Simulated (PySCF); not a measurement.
## How methods differ on the excitation energy of Rn

Rn [Rn] (1S) → Rn [Xe] 4f14 5d10 6s1 6p6 6d1, s spin flipped, as a difference of total energies. Calculation: PySCF 2.14, in aug-cc-pwCVTZ-DK3 (11s10p8d5f1g, 125 functions); scalar relativity by spin-free X2C-1e. Correlated levels: valence: [Xe] 4f14 5d10 frozen; valence and next inner shell: [Kr] 4d10 4f14 frozen. The calculations carry no spin-orbit coupling.

```json
{"method": "UHF", "excitation energy (eV)": "27.140"}
{"method": "LDA", "excitation energy (eV)": "24.940"}
{"method": "PBE", "excitation energy (eV)": "24.615"}
{"method": "PBE0", "excitation energy (eV)": "25.419"}
{"method": "r2SCAN", "excitation energy (eV)": "25.174"}
{"method": "MP2 (valence)", "excitation energy (eV)": "25.659"}
{"method": "SCS-MP2 (valence)", "excitation energy (eV)": "25.542"}
{"method": "MP2 (valence and next inner shell)", "excitation energy (eV)": "25.228"}
{"method": "SCS-MP2 (valence and next inner shell)", "excitation energy (eV)": "25.118"}
```

Task: How much does correlation contribute at MP2 (valence and next inner shell)?

Result: 25.228 − (27.140) = -1.912 eV, measured against UHF.

The upper determinant mixes two multiplicities, so it lies between the two terms.

The upper state lies above the first ionisation limit, where it may autoionise and the basis confines it.

The promoted electron is Rydberg-like, and one or two diffuse shells describe it only roughly, which tends to raise the upper state.

In the upper state the promoted electron has a positive orbital energy at LDA, PBE, PBE0, r2SCAN, so the basis confines it.
